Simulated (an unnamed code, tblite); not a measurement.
Two members of one family (Tetrapyrazinoporphyrazine complexes), computed with the unnamed code in the gas phase. The two geometries come from different levels. HOMO and LUMO are taken over both spins. Binding counts from free atoms in the multiplicity of their measured ground term, without zero-point energy. Names give formal oxidation states. The structures are stationary points that may keep the symmetry of their start. Remarks come from the PBE and PBE0 runs and from stability tests at other levels; not every state was tested.

First: Cr tetrapyrazinoporphyrazine (quintet, charge 0, r2SCAN-D4/def2-SVP geometry).

Cartesian coordinates in Å:
```
C -5.385 1.733 3.088
C -6.027 1.100 1.998
N -5.367 0.526 0.993
C -4.042 0.607 1.116
C -3.400 1.237 2.203
N -4.059 1.812 3.209
C -1.962 1.118 1.975
N -1.044 1.597 2.792
C 0.256 1.493 2.590
N 0.902 0.884 1.532
C 2.269 0.989 1.696
N 3.216 0.532 0.898
C 2.989 -0.120 -0.226
N 1.769 -0.445 -0.785
C 1.962 -1.128 -1.970
N 1.043 -1.599 -2.790
C -0.256 -1.489 -2.592
N -0.902 -0.886 -1.531
C -2.269 -0.986 -1.696
N -3.216 -0.535 -0.895
C -2.989 0.110 0.233
N -1.769 0.437 0.789
C -2.527 -1.698 -2.946
N -3.686 -2.024 -3.518
C -3.542 -2.679 -4.670
C -2.280 -2.996 -5.230
N -1.123 -2.667 -4.657
C -1.270 -2.012 -3.506
C 3.401 -1.255 -2.193
N 4.060 -1.835 -3.197
C 5.385 -1.765 -3.070
C 6.028 -1.134 -1.978
N 5.367 -0.553 -0.976
C 4.041 -0.626 -1.104
C 2.527 1.714 2.937
N 3.686 2.050 3.502
C 3.542 2.717 4.648
C 2.281 3.037 5.207
N 1.122 2.697 4.641
C 1.269 2.029 3.496
H -5.987 2.189 3.883
H -7.124 1.068 1.958
H -4.458 -2.978 -5.195
H -2.231 -3.538 -6.183
H 5.988 -2.223 -3.863
H 7.124 -1.110 -1.934
H 4.458 3.024 5.168
H 2.232 3.590 6.153
Cr 0.000 -0.004 0.002
```

| level | HOMO (eV) | LUMO (eV) | gap (eV) | binding per atom (eV) |
| --- | --- | --- | --- | --- |
| PBE-D4/def2-SVP | -5.73 | -4.38 | 1.35 | 6.06 |
| PBE0-D4/def2-SVP | -6.18 | -3.82 | 2.36 | 5.80 |

Metal–donor distances: 4 × N 1.99 Å. Remarks: spin-contaminated (⟨S²⟩ up to 3.01) (triplet).

Second: Co tetrapyrazinoporphyrazine (doublet, charge 0, PBE-D4/def2-SVP geometry).

```xyz
49

C    -3.3929    3.7678   -3.9471
C    -3.5914    4.5488   -2.7755
N    -3.0830    4.2235   -1.5785
C    -2.3708    3.0885   -1.6037
C    -2.1742    2.3147   -2.7646
N    -2.6803    2.6336   -3.9642
C    -1.3505    1.1730   -2.3715
N    -0.9753    0.2437   -3.2268
C    -0.2316   -0.7791   -2.8563
N     0.2668   -1.0612   -1.5903
C     0.9952   -2.2415   -1.6747
N     1.6359   -2.8704   -0.7103
C     1.6542   -2.4099    0.5241
N     1.0512   -1.2601    1.0172
C     1.3431   -1.1770    2.3731
N     0.9721   -0.2450    3.2274
C     0.2301    0.7788    2.8565
N    -0.2712    1.0582    1.5918
C    -0.9979    2.2395    1.6758
N    -1.6419    2.8663    0.7123
C    -1.6632    2.4049   -0.5221
N    -1.0588    1.2551   -1.0148
C    -0.9618    2.7392    3.0500
N    -1.5207    3.8367    3.5770
C    -1.2705    3.9748    4.8866
C    -0.4910    3.0504    5.6348
N     0.0640    1.9542    5.1002
C    -0.1910    1.8221    3.7918
C     2.1665   -2.3198    2.7670
N     2.6736   -2.6387    3.9655
C     3.3887   -3.7714    3.9478
C     3.5858   -4.5522    2.7759
N     3.0748   -4.2279    1.5804
C     2.3610   -3.0940    1.6059
C     0.9657   -2.7369   -3.0505
N     1.5279   -3.8323   -3.5783
C     1.2835   -3.9668   -4.8894
C     0.5065   -3.0408   -5.6383
N    -0.0540   -1.9471   -5.1030
C     0.1958   -1.8194   -3.7925
H    -3.8415    4.0937   -4.9021
H    -4.1905    5.4751   -2.8309
H    -1.6992    4.8594    5.3897
H    -0.3227    3.2248    6.7119
H     3.8391   -4.0967    4.9016
H     4.1874   -5.4769    2.8307
H     1.7172   -4.8483   -5.3939
H     0.3431   -3.2120   -6.7167
Co   -0.0033   -0.0014    0.0011
```

Problem. Estimate how these quantities change from the first to the second (second minus first).

Solution. 
```csv
level,Δ HOMO (eV),Δ LUMO (eV),Δ gap (eV),Δ binding per atom (eV)
PBE-D4/def2-SVP,-0.01,-0.70,-0.69,0.01
PBE0-D4/def2-SVP,-0.05,0.21,0.26,0.00
```

Metal–donor distances: 4 × N 1.93 Å. The relaxed quartet lies at 1.28 eV (PBE0-D4/def2-TZVP) to 1.45 eV (PBE-D4/def2-TZVP) from the doublet.

Timing (inputs of 49 atoms, on AMD EPYC 7R13): PBE-D4/def2-SVP single point in the unnamed code (2 runs), 9 to 11 s each on one NVIDIA H100 GPU, with 2 to 4 threads; PBE0-D4/def2-SVP single point in the unnamed code (3 runs), 11 to 13 s each on one NVIDIA H100 GPU, with 2 to 4 threads; PBE-D4/def2-TZVP single point in the unnamed code (2 runs), 18 to 20 s each on one NVIDIA H100 GPU, with 4 threads; PBE0-D4/def2-TZVP single point in the unnamed code (2 runs), 29 to 30 s each on one NVIDIA H100 GPU, with 4 threads; PBE-D4/def2-SVP relaxation in the unnamed code, 31 s on one NVIDIA H100 GPU, with 4 threads; r2SCAN-D4/def2-SVP relaxation in the unnamed code, 58 s on one NVIDIA H100 GPU, with 2 threads. The times give a sense of scale, and aren't a controlled comparison. The hosts and some GPUs were shared with other jobs. The unnamed code was a development build.
